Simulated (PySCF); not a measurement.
CH3ClGa, SMILES [CH3][Ga+][Cl], charge +1. Atoms are numbered in the order given.

```xyz
6

Ga     0.0000     0.0000    -0.2886
C      0.0000     0.0000    -2.1941
H      0.8993    -0.5192    -2.5301
H      0.0000     1.0384    -2.5301
H     -0.8993    -0.5192    -2.5301
Cl     0.0000     0.0000     1.7471
```
Charge +1, spin multiplicity 1.

The structure is a stationary point at r2SCAN-D4/def2-TZVP. The multiplicity is an assumed one; other spin states were not compared. The isomer is the one that the SMILES or the coordinates give; other isomers of the formula were not compared.

Calculation: PBE/def2-TZVPD (PySCF).

Mulliken values depend strongly on the basis, most of all with diffuse functions as here. ESP charges are fitted to the potential on shells at 1.4 to 2.0 van der Waals radii. Atomic charges (e):

```tsv
atom	IAO	meta-Löwdin	ESP fit	Mulliken
Ga1	1.05	0.90	0.75	0.97
C2	-0.69	-0.50	-0.38	-0.78
H3	0.23	0.20	0.19	0.27
H4	0.23	0.20	0.19	0.27
H5	0.23	0.20	0.19	0.27
Cl6	-0.05	0.00	0.05	-0.01
```
